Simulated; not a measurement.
The gradient vanishes at this geometry of F3OSi (point group Cs).

```xyz
5

O      1.6118    -0.1814     0.2887
Si    -0.0080     0.0065    -0.0177
F     -0.3795     1.5036    -0.3817
F     -0.7234    -0.4271     1.3303
F     -0.5007    -0.9019    -1.2194
```
Charge 0, spin multiplicity 2.

### Question
A frequency calculation with PBE/def2-TZVP, unrestricted follows. What does it show?

### Answer
Minimum. Vibrational wavenumbers (cm⁻¹): 115, 228, 327, 345, 363, 737, 916, 962, 976. At this point <S²> = 0.75.
